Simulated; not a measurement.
Ideal-gas functions of CH₄BInO (`[InH2][CH]1BO1`) at 500 K and 1 bar, from a frequency run at PBE0-D4/def2-TZVP.

Molar mass 157.67 g/mol, point group C1 (symmetry number 1), electronic degeneracy 1, moments of inertia 27.582, 264.443, 268.79 u Å². Harmonic wavenumbers (cm⁻¹, unscaled): 126, 177, 188, 348, 504, 521, 587, 675, 769, 878, 978, 1080, 1210, 1443, 1815, 1826, 2738, 3102.

Use S(trans) = R[1.5 ln M + 2.5 ln T − 1.1517]; rotational temperatures θ = 24.2544 K / I; S(rot) = R[ln(√π/σ · √(T³/θAθBθC)) + 1.5]; for each mode x = 1.438777 ν̃/T, S = R[x/(eˣ − 1) − ln(1 − e⁻ˣ)] and H = RT x/(eˣ − 1); 1 cm⁻¹ = 0.0119627 kJ/mol; R = 8.31446 J/(mol·K).

Task: By hand: the entropy, in J/(mol·K).

Result: Translation 182.7. Rotation: θ = 0.8794, 0.0917, 0.0902 K, giving 115.2. Vibration, mode by mode: 16.80, 14.01, 13.52, 8.64, 5.92, 5.68, 4.88, 3.99, 3.22, 2.52, 2.01, 1.59, 1.18, 0.68, 0.28, 0.27, 0.03, 0.01, in all 85.2. Electronic 0.0. Sum 383.1 J/(mol·K).

Task: By hand: H − E and G − E in kJ/mol, counted from the electronic energy.

Result: Zero-point energy ½ × 18965 × 0.0119627 = 113.4; thermal vibration 23.1; translation, rotation and pV give 4 RT = 16.6. H − E = 153.1 kJ/mol, and G − E = 153.1 − 500 × 383.1/1000 = -38.4 kJ/mol.

Vibration gives 22 % of the entropy, 16.8 J/(mol·K) of it from the mode under 150 cm⁻¹: soft modes count most, and the harmonic formula is weakest for them. The sum counts one conformer and one mirror image; others add a mixing term.

Wall times of runs on this molecule (8 atoms): PBE0-D4/def2-TZVP relaxation, 40 s; PBE0-D4/def2-TZVP vibrational analysis, 2 min. They ran on 2 threads of AMD EPYC 7R13. The hosts were shared with other jobs. The program was a development build.
